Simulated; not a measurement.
Spin states of SnBr2, started from a rough parent molecule geometry. Each multiplicity (1, 3) was relaxed separately from this start (or a copy with other small noise):

```xyz
3

Sn    -0.0191     0.0058     1.1059
Br     1.0090     1.6650    -0.5833
Br    -0.9899    -1.6708    -0.5227
```

Charge 0. Energies are electronic, without zero-point terms. Runs at multiplicity 5 are not shown (unconverged, doubtful or too high), so this orders the listed states alone. The multiplicity alone is fixed; the spatial state is the one that the search reached.

Problem. What spin state does B3LYP (VWN5)/def2-TZVP with def2 ECPs (unrestricted) prefer here?

Solution. Singlet < triplet. The singlet lies lowest; the triplet follows 59.4 kcal/mol above it.

```
state    ΔE (kcal/mol)  <S²>  point group                 bonding  Hessian
-------  -------------  ----  -----------  ----------------------  -------
singlet            0.0  0.00          C2v  same bonds, bent, 101°  minimum
triplet           59.4  2.01          C2v  same bonds, bent, 122°  minimum
```

- singlet: distances Sn1–Br2 2.550 Å, Sn1–Br3 2.550 Å; angles at Sn1 101°.
- triplet: distances Sn1–Br2 2.551 Å, Sn1–Br3 2.551 Å; angles at Sn1 122°.

Spin–orbit coupling is left out, which matters for heavy atoms.
